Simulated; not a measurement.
P XIV, 2 electrons, occupied as [He] (the NIST ground configuration). Calculated with a radial shooting solver on a logarithmic mesh with Libxc functionals: non-relativistic Kohn-Sham, PBE, spin-polarised, spherical densities, point nucleus.

Normalised radial functions P(r) = r R(r), r in bohr:

```
   r/bohr * 1s (the largest magnitude, 2.81, reaches the edge; | marks zero)
 0.007132 |             *
 0.008303 |               *
 0.009666 |                  *
  0.01125 |                    *
   0.0131 |                       *
  0.01525 |                          *
   0.0179 |                              *
  0.02083 |                                 *
  0.02426 |                                     *
  0.02824 |                                        *
  0.03287 |                                            *
  0.03827 |                                               *
  0.04455 |                                                  *
  0.05186 |                                                    *
  0.06038 |                                                      *
  0.07029 |                                                      *
  0.08183 |                                                     *
  0.09526 |                                                   *
   0.1109 |                                               *
   0.1291 |                                          *
   0.1503 |                                   *
    0.175 |                             *
   0.2037 |                      *
   0.2371 |               *
   0.2761 |          *
   0.3214 |      *
   0.3741 |   *
```

1s: eigenvalue -2718.4 eV, 0 radial nodes, <r> = 0.103 bohr, 90 % of the charge inside 0.183 bohr.

The calculation behind this needed 0.04 s on one thread (processor not recorded).
